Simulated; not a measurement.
The numbers below are computed, except where a source is named.
Pu10+, configuration [Hg] 5f2 6p2 (the NIST ground configuration).

Level of theory: scalar-relativistic Kohn-Sham, LB94 model potential, spin-polarised, spherical densities, finite nucleus; open shells are filled with parallel spins first (spin-orbit coupling, left out, can overturn this in heavy ions); Fermi nuclear charge, rms radius 5.8948 fm (a radial shooting solver on a logarithmic mesh with Libxc functionals).

Energy parts (eV):
| part | energy |
|---|---|
| kinetic | 954547.82 |
| electron-nucleus | -2030454.19 |
| Hartree | 285673.87 |
(The LB94 potential has no energy functional, so no total or exchange-correlation energy is given.)

Orbitals (lengths in bohr, moments of r in powers of bohr; r(max) is where P^2 peaks; r(90%) holds 90 % of the orbital's charge):
orbital	occ.	eigenvalue (eV)	<r^2>	r(max)	<r>	r(90%)
1s up	1	-122708.4	0.0002457	0.007809	0.01321	0.0245
1s down	1	-122708.4	0.0002457	0.007809	0.01321	0.0245
2s up	1	-23289.03	0.003657	0.04668	0.05541	0.0866
2s down	1	-23288.96	0.003657	0.04668	0.05541	0.0866
2p up	3	-19248.11	0.003305	0.04012	0.05190	0.0850
2p down	3	-19248.00	0.003305	0.04012	0.05190	0.0850
3s up	1	-6050.553	0.02342	0.1323	0.1430	0.210
3s down	1	-6050.377	0.02342	0.1323	0.1430	0.210
3p up	3	-4934.486	0.02530	0.1356	0.1476	0.221
3p down	3	-4934.292	0.02530	0.1356	0.1476	0.221
3d up	5	-3993.450	0.02110	0.1109	0.1344	0.208
3d down	5	-3993.308	0.02110	0.1109	0.1344	0.208
4s up	1	-1681.834	0.1079	0.2945	0.3094	0.442
4s down	1	-1681.476	0.1080	0.2945	0.3094	0.442
4p up	3	-1318.551	0.1265	0.3158	0.3339	0.481
4p down	3	-1318.296	0.1265	0.3159	0.3340	0.481
4d up	5	-961.7750	0.1373	0.3188	0.3457	0.510
4d down	5	-961.5660	0.1374	0.3188	0.3458	0.510
4f up	7	-587.6837	0.1340	0.2751	0.3389	0.523
4f down	7	-587.4357	0.1341	0.2752	0.3390	0.523
5s up	1	-499.7285	0.4498	0.6052	0.6344	0.895
5s down	1	-499.6031	0.4498	0.6050	0.6344	0.895
5p up	3	-383.9894	0.5701	0.6735	0.7132	1.01
5p down	3	-383.8320	0.5706	0.6735	0.7134	1.01
5d up	5	-264.5995	0.7617	0.7556	0.8211	1.18
5d down	5	-264.5108	0.7621	0.7561	0.8214	1.19
6s up	1	-194.0416	1.809	1.225	1.278	1.78
6s down	1	-193.8342	1.794	1.222	1.272	1.77
6p up	2	-158.8197	2.374	1.406	1.464	2.04
6p down	0	-158.1650	2.352	1.399	1.456	2.03
5f up	2	-151.8532	1.285	0.9159	1.057	1.58
5f down	0	-151.7324	1.275	0.9171	1.054	1.57

The highest occupied level is 5f up at -151.85 eV. The configuration is held as typed, so some empty levels lie below it. The electron density at the nucleus is 8.039e+06 e/bohr^3 (large components only). The density falls to 0.001 e/bohr^3 at r = 2.69 bohr. For comparison, the ionisation energy in NIST's Atomic Spectra Database is 159 eV (theoretical). In exact Kohn-Sham theory the highest level is minus the ionisation energy; the functional's error, spin-orbit coupling or QED terms that a run lacks, the filling of open shells and the uncertainty of a tabulated value can all part the two. The spin density at the nucleus is -32.01 e/bohr^3 (1s -4.49, 2s 4.91, 3s -3.52, 4s 13.16, 5s -10.24, 6s -31.83).

Run time: the run behind this took 0.64 s (wall time) on one thread (processor not recorded).
